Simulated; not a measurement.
Species: Mg I. Configuration: [He] 2s1.5 2p6 3s2 4s0.5 (fractional occupations, a model configuration). Method: non-relativistic Kohn-Sham, PBE, spin-polarised, spherical densities, point nucleus; open shells are filled with parallel spins first; computed with a radial shooting solver on a logarithmic mesh with Libxc functionals.

Normalised radial functions P(r) = r R(r), r in bohr:

r,2s up,2s down
0.00977,0.1788,0.1784
0.01293,0.2275,0.2270
0.0171,0.2858,0.2851
0.02263,0.3526,0.3517
0.02995,0.4247,0.4237
0.03994,0.4965,0.4953
0.05285,0.5503,0.5490
0.06992,0.5676,0.5662
0.09251,0.5206,0.5194
0.1224,0.3799,0.3789
0.1633,0.1155,0.1152
0.216,-0.2503,-0.2498
0.2858,-0.6698,-0.6682
0.3782,-1.0402,-1.0374
0.5044,-1.2402,-1.2371
0.6674,-1.1822,-1.1806
0.883,-0.9080,-0.9093
1.168,-0.5486,-0.5522
1.546,-0.2496,-0.2531
2.062,-0.0775,-0.0795
2.728,-0.0160,-0.0166
3.61,-0.0018,-0.0019
4.776,-0.0001,-0.0001
6.319,0.0000,0.0000
8.428,0.0000,0.0000
11.15,0.0000,0.0000
14.76,0.0000,0.0000
19.52,0.0000,0.0000
25.83,0.0000,0.0000

2s up: eigenvalue -90.025 eV, 1 radial node at r = 0.180 bohr, <r> = 0.688 bohr, 90 % of the charge inside 1.09 bohr. 2s down: eigenvalue -88.659 eV, 1 radial node at r = 0.180 bohr, <r> = 0.690 bohr, 90 % of the charge inside 1.09 bohr.

Empty levels of this run are not shown, since the potential may be unsettled where no density lies.

The calculation behind this took 0.23 s of wall time on one thread (processor not recorded).
